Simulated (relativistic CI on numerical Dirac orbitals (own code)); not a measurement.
# What each ingredient does to the levels of Fm⁹⁴⁺

Base calculation: Dirac-Coulomb-Breit CI, KLI orbitals optimised for each configuration, model QED, unscaled Slater integrals.

Configuration list (outside the closed core 1s2): 2s2 2p2, 2s 2p3, 2p4, 2s2 2p 3s, 2s2 2p 3p, 2s2 2p 3d, 2p3 3s, 2p3 3p, 2p3 3d, 2s 2p2 3s, 2s 2p2 3p, 2s 2p2 3d, 2s2 2p 4s, 2s2 2p 4p, 2s2 2p 4d, 2s2 2p 4f. Levels of other configurations are missing.

The lowest level and the first level of each name with at least 55 % of one term (blank where a level has no safe partner in the second run):

```csv
Level,Base (eV),Shift (eV)
2s2 2p2 3P_0,0.0,0.0
2s2 2p2 3P_1,6083.0,+0.2
2s2 2p2 1D_2,6097.3,+0.2
2s2 2p2 3P_2,12252.8,+0.4
2s2 2p2 1S_0,12353.1,+0.4
2s 2p3 3D°_3,12693.3,+0.6
2s 2p3 3P°_0,12813.6,+0.6
2s 2p3 1D°_2,12848.7,+0.6
2s 2p3 3P°_1,12856.3,+0.6
2p4 3P_2,13392.0,+1.4
2p4 1S_0,13494.3,+1.4
2p4 3P_1,19523.4,+1.1
2p4 1D_2,19537.9,+1.1
2s2 2p 3s 3P°_0,22057.7,-2.9
2s2 2p 3s 3P°_1,22060.7,-2.9
2s2 2p 3p 3D_1,22199.0,-2.4
2s2 2p 3p 3P_0,22290.9,-2.3
2s 2p2 3s 3P_0,22612.6,-3.4
2s2 2p 3d 3F°_2,24126.8,-3.2
2p4 3P_0,25758.5,+0.9
2s2 2p 3s 3P°_2,28257.6,-0.8
2s2 2p 3s 1P°_1,28272.0,-0.8
```

At this charge energies of transitions that change n are usually good to better than 1 %, and those within a shell (Δn = 0) to a few per cent.

(1) One thing was changed in a second run, which moved the levels as shown. Which?
A. one mean potential for all configurations
B. QED terms removed
C. non-relativistic limit
D. configuration mixing switched off
E. Breit term removed

## Answers

(1) A. One mean potential for all configurations. One potential for all configurations removes the relaxation of the orbitals, which moves whole configurations and changes the integrals a little.

LS names give the leading component of a level, which can be under half, so a name can repeat, a term be missing and a line seem to break the LS rules.

Of two timed runs behind this, the shorter took 0.6 s of wall time and the longer 0.71 s, on one thread (processor not recorded).
